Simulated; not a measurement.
The numbers below are computed, except where a source is named.
At LIV, 32 electrons, occupied as [Ar] 3d10 4s2 4p2.

Level of theory: Dirac Kohn-Sham, LB94 model potential, spin-unpolarised, spherical densities, finite nucleus; open shells fill j = l - 1/2 first; Fermi nuclear charge, rms radius 5.5391 fm (a radial shooting solver on a logarithmic mesh with Libxc functionals).

Energy parts (hartree):
part                   energy
kinetic            24899.5125
electron-nucleus  -49091.6009
Hartree             3726.5669
(The LB94 potential has no energy functional, so no total or exchange-correlation energy is given.)

Orbitals (lengths in bohr, moments of r in powers of bohr; <r^-3> diverges for s and p1/2; r(max) is where P^2 peaks):
orbital  occ.  eigenvalue (hartree)  <r^-3>    r(max)       <r^4>      <r>
1s1/2       2             -3636.534       -  0.009295   2.940e-07  0.01527
2s1/2       2             -747.8205       -   0.05446  0.00004104  0.06338
2p1/2       2             -724.5679       -   0.03952  0.00002388  0.05174
2p3/2       4             -627.9799   26830   0.04760  0.00004018  0.06100
3s1/2       2             -259.5824       -    0.1523    0.001378   0.1626
3p1/2       2             -249.1350       -    0.1413    0.001172   0.1530
3p3/2       4             -226.5813    6695    0.1570    0.001677   0.1688
3d3/2       4             -209.7972    1188    0.1210    0.001057   0.1457
3d5/2       6             -204.9685   954.6    0.1253    0.001174   0.1505
4s1/2       2             -126.9560       -    0.3204     0.01910   0.3226
4p1/2       2             -122.4253       -    0.3142     0.01845   0.3172
4p3/2       0             -114.6713    2376    0.3387     0.02397   0.3397

The highest occupied level is 4p1/2 at -3331.4 eV. For comparison, the ionisation energy in NIST's Atomic Spectra Database is 3312 eV (theoretical). In exact Kohn-Sham theory the highest level is minus the ionisation energy, but local and semilocal functionals leave it too shallow, through self-interaction and a potential that decays too fast; potentials with the right tail come closer. The density falls to 0.001 e/bohr^3 at r = 0.81 bohr.

Beside tabulated values, note that spin-unpolarised runs miss the spin-polarisation part of the exchange energy of open shells.

The calculation behind this needed 0.14 s (wall time) on one thread (processor not recorded).
